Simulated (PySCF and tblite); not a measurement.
The numbers below are computed, except where a source is named.
2 diastereomers of C₈H₁₃FO₂, numbered alike:

```json
{"isomer": "A", "SMILES": "[CH3:1][O:2][C@H:3]1[CH2:4][C@@:5]2([CH2:6][F:7])[CH2:8][CH2:9][C@@H:10]1[O:11]2", "descriptors (one enantiomer)": "3S, 5R, 10S"}
{"isomer": "B", "SMILES": "[CH3:1][O:2][C@@H:3]1[CH2:4][C@@:5]2([CH2:6][F:7])[CH2:8][CH2:9][C@@H:10]1[O:11]2", "descriptors (one enantiomer)": "3R, 5R, 10S"}
```

Protocol: conformer search, at most 4 conformers an isomer, GFN2-xTB geometries, energies B3LYP/def2-SVP (IEF-PCM, acetonitrile) (D3(BJ) added where defined), weights at 298.15 K with GFN2-xTB thermal terms. Programs: PySCF with density fitting and tblite.

Question: Rank the isomers by free energy at 298.15 K.

Answer: 
```tsv
isomer	ΔG (kcal/mol)	ΔE, lowest conformer	conformers	largest weight %	rms dipole (D)
A	0.0	0.0	4	44	2.53
B	0.6	0.8	4	44	2.88
```

ΔG is for one enantiomer.

Question: If they could interconvert freely, what would the mixture hold (chiral isomers as racemates)?

Answer: A 72 %, B 28 %. A racemate gains RT ln 2.

The conformer set may be incomplete (the search or the number kept was capped). The cap on conformers cut off some of the population, so the set may be incomplete.

Timing: the run behind this (24 atoms in its input) took 21 min (wall time) on one thread of Arm Neoverse V1, with a peak memory of 1.6 GiB. The host was shared with other jobs.
